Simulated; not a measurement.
Reactions of BFH₄OSn, SMILES `O[BH][SnH2][F]`.

Calculated with an electronic-structure code (gas phase, PBE0-D4/def2-TZVP geometries, no zero-point term in ΔE). CCSD(T)/CBS adds triple-zeta CCSD(T) − MP2 to the extrapolated MP2 energy (def2 sets, frozen cores). This one scheme is used for every species. Functionals use def2-TZVPP. def2 core potentials past Kr. For Sn outer-core shells are correlated without core-valence functions, which leaves a few kJ/mol of doubt a bond. Each species was taken in one conformer, which may not be the lowest.

| reaction | ωB97M-V (kJ/mol) |
| --- | --- |
| `O[BH][SnH2][F]` + `OCF` → `OBOCF` + `[F][SnH3]` | -126 |
| `O[BH][SnH2][F]` + `C[SiH](O)F` → `[CH3][SnH2][F]` + `OB[SiH](O)F` | 62 |
| `O[BH][SnH2][F]` + `C#CC` → `C#CBO` + `[CH3][SnH2][F]` | -53 |
| `O[BH][SnH2][F]` + `BCOC#N` → `N#COBO` + `B[CH2][SnH2][F]` | -215 |
| `O[BH][SnH2][F]` + `CC(C)O[SiH3]` → `CC(C)[O][SnH2][F]` + `OB[SiH3]` | 93 |
| `O[BH][SnH2][F]` + CH₃NH₂ → `C[NH][SnH2][F]` + `BO` | 4 |

Q: Give the CCSD(T)/CBS values in the same order. (An estimate is asked.)

A: the program gave: -120, 55, -58, -223, 84, -1 kJ/mol.

Largest T1 diagnostic: 0.015, for `O[BH][SnH2][F]`.

Wall-clock times of runs on species here: PBE0-D4/def2-TZVP vibrational analysis (16 runs), 13 s to 4.1 min each. They ran on 2 to 4 threads of various AMD EPYC and Arm Neoverse processors (where recorded). Some shared hosts; development build.
